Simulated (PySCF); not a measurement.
Q: What does the PBE0-D3(BJ)/def2-SVP structure of InChI=1S/CBCl2F3/c3-2(4)1(5,6)7 look like in three dimensions?

A: 
Z-matrix in Å and degrees, rows numbered from 1:
```
B 
Cl  1  1.7286
Cl  1  1.7294  2  122.04
C   1  1.6147  2  119.34  3   177.31
F   4  1.3330  1  112.84  2    24.29
F   4  1.3438  1  108.45  2   -94.93
F   4  1.3353  1  112.38  2   146.11
```

B1 (boron bonded to C and 2 Cl) is planar (angles 122.0°, 119.3° and 118.6°, sum 359.9°, 0.02 Å off the plane of its three neighbours).

Level of theory: PBE0-D3(BJ)/def2-SVP geometry optimisation, gas phase in PySCF.

Point group: near Cs, missed by 0.16 Å at most; the miss may be what the optimiser left on a soft mode. PBE0-D3(BJ)/def2-SVP frequencies: not computed here.

Hardware: Intel Xeon at 2.50 GHz, one thread, no GPU, shared host with 64 logical CPUs at a one-minute load of 52. Cost: 1.8 min, 0.42 GiB resident at most. That covers the optimisation of the geometry.


Question: Write a Z-matrix for `CC[SiH3]` as optimised with GFN2-xTB.

Answer: 
Z-matrix in Å and degrees, rows numbered from 1:
```
C 
C   1  1.5246
Si  2  1.9021  1  113.01
H   1  1.0894  2  111.03  3   179.96
H   1  1.0880  2  110.65  3   -59.97
H   1  1.0881  2  110.69  3    59.87
H   2  1.0921  1  108.98  3   122.29
H   2  1.0920  1  108.95  3  -122.19
H   3  1.4650  2  109.47  1   -59.93
H   3  1.4650  2  109.51  1    59.93
H   3  1.4644  2  108.98  1  -180.00
```

Si3 (SiH3 silicon) is tetrahedral (angles from 109.0° to 109.8°).

The geometry is computed with GFN2-xTB (gas phase).

Point group: Cs (every atom within 0.08 Å of its image). GFN2-xTB frequencies: not computed here.
